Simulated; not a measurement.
The numbers below are computed, except where a source is named.
Md59+, 42 electrons, occupied as [Kr] 4d6.

Level of theory: scalar-relativistic Kohn-Sham, Slater X-alpha with alpha = 0.909, spin-unpolarised, spherical densities, finite nucleus; Fermi nuclear charge, rms radius 5.89 fm (estimated from 0.836 A^(1/3) + 0.57 fm) (a radial shooting solver on a logarithmic mesh with Libxc functionals).

Energy parts (hartree):
part                   energy
total             -32997.6510
kinetic            41138.8158
electron-nucleus  -79727.9985
Hartree             6136.7295
exchange            -545.1979

Orbitals (lengths in bohr, moments of r in powers of bohr; r(max) is where P^2 peaks):
orbital,occ.,eigenvalue (hartree),r(max),<r>,<r^4>,<1/r>
1s,2,-5509.082,0.006771,0.01180,1.167e-07,146.8
2s,2,-1170.640,0.04148,0.04941,0.00001511,34.73
2p,6,-962.1076,0.03652,0.04738,0.00001527,27.34
3s,2,-392.5627,0.1177,0.1266,0.0005075,12.81
3p,6,-335.2962,0.1225,0.1324,0.0006406,10.78
3d,10,-293.7847,0.1004,0.1206,0.0004881,9.875
4s,2,-180.2312,0.2513,0.2556,0.007544,6.080
4p,6,-159.5206,0.2685,0.2721,0.009903,5.319
4d,6,-143.0381,0.2642,0.2707,0.01024,4.914

The highest occupied level is 4d at -3892.3 eV. The density falls to 0.001 e/bohr^3 at r = 0.77 bohr. Summed over all electrons, <r^2> = 1.505 bohr^2, which gives a Langevin (diamagnetic) susceptibility term of -1.19 x 10^-6 cm^3/mol.

The run behind this took 0.13 s of wall time on one thread (processor not recorded).
